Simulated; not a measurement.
```yaml
crystal:
  periodic: [false, false, false]
  atoms:
    - {symbol: N, position_ang: [0.642103, -1.239952, 0.716962]}
    - {symbol: B, position_ang: [0.467027, 0.087374, 0.297529]}
    - {symbol: O, position_ang: [1.301481, 1.111282, 0.646239]}
    - {symbol: Si, position_ang: [-1.109589, 0.528048, -0.894377]}
    - {symbol: F, position_ang: [-0.628740, 1.149134, -2.283538]}
    - {symbol: F, position_ang: [-2.060801, 1.615621, -0.216838]}
    - {symbol: H, position_ang: [0.014566, -1.977441, 0.448092]}
    - {symbol: H, position_ang: [1.393622, -1.557569, 1.308781]}
    - {symbol: H, position_ang: [2.039139, 0.866641, 1.212289]}
    - {symbol: H, position_ang: [-1.975707, -0.634339, -1.232239]}
basis:
  gaussian: {orbitals: cc-pVDZ}
magnetization: {spin_polarized: true, initial_magnetization: 3}
hamiltonian: {xc: {name: r2SCAN50}, pseudopotentials: {relativity: none}}
accuracy: high
```

```sh
$ dft run in.yaml --threads 4 --pin off --events-out ev --progress --plain --max-ram 10444MiB
```

Output, abridged:

```
Error: a molecule whose nuclei and cores have a total charge of 56 cannot have a net charge of 0 together with 3 unpaired electrons
```

(1) What is wrong with this run?

Results:

(1) The number of unpaired electrons doesn't fit the electron count. The input was rejected before any iteration.
